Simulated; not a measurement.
Reactions of `COC(=O)C(C)C(=O)OC`.

Gas-phase electronic energies from the program, PBE0-D4/def2-TZVP geometries. CBS: MP2 limit from def2 TZ/QZ plus the TZ coupled-cluster correction, frozen cores. This one scheme is used for every species, atoms too. DFT in def2-TZVPP. No spin–orbit coupling; open shells (•) take unrestricted orbitals. Spin–orbit coupling would lower the free atoms: a little for C, O. Each species was taken in one conformer, which may not be the lowest.

```json
{"reaction": "`COC(=O)C(C)C(=O)OC` + H₂ → `CCC(=O)OC` + `COC=O`", "ωB97X-V (kcal/mol)": "-9.2", "PBE-D4 (kcal/mol)": "-9.4", "CCSD(T)/CBS(def2) (kcal/mol)": "-9.2"}
{"reaction": "`COC(=O)C(C)C(=O)OC` + CH₃OH → `COC(=O)OC` + `CCC(=O)OC`", "ωB97X-V (kcal/mol)": "-9.3", "PBE-D4 (kcal/mol)": "-8.6", "CCSD(T)/CBS(def2) (kcal/mol)": "-7.2"}
{"reaction": "`COC(=O)C(C)C(=O)OC` → `CCOC(=O)C(=O)OCC`", "ωB97X-V (kcal/mol)": "5.2", "PBE-D4 (kcal/mol)": "3.3", "CCSD(T)/CBS(def2) (kcal/mol)": "5.3"}
{"reaction": "`COC(=O)C(C)C(=O)OC` → 6 C• + 10 H• + 4 O•", "ωB97X-V (kcal/mol)": "2054.8", "PBE-D4 (kcal/mol)": "2120.2", "CCSD(T)/CBS(def2) (kcal/mol)": "2047.1"}
{"reaction": "`COC(=O)C(C)C(=O)OC` + `C#CCO` → `C#CCOC(=O)OC` + `CCC(=O)OC`", "ωB97X-V (kcal/mol)": "-6.7", "PBE-D4 (kcal/mol)": "-6.1", "CCSD(T)/CBS(def2) (kcal/mol)": "-4.9"}
{"reaction": "`COC(=O)C(C)C(=O)OC` + `CCCO` → `CCCOC(=O)OC` + `CCC(=O)OC`", "ωB97X-V (kcal/mol)": "-9.2", "PBE-D4 (kcal/mol)": "-8.3", "CCSD(T)/CBS(def2) (kcal/mol)": "-7.2"}
```

Largest T1 diagnostic: 0.015, for `COC=O`.

Wall times of runs on species here (2 to 20 atoms): PBE-D4/def2-TZVPP single point (11 runs), 0.1 to 5.5 s each on 2 to 4 threads, plus one NVIDIA H100 GPU for 4 of the runs; PBE0-D4/def2-TZVP vibrational analysis (7 runs), 0.15 s to 2.4 min each on 2 to 4 threads, plus one NVIDIA H100 GPU for one of the runs. They ran on various AMD EPYC and Arm Neoverse processors (where recorded). Some hosts and some GPUs were shared with other jobs. The program was a development build.
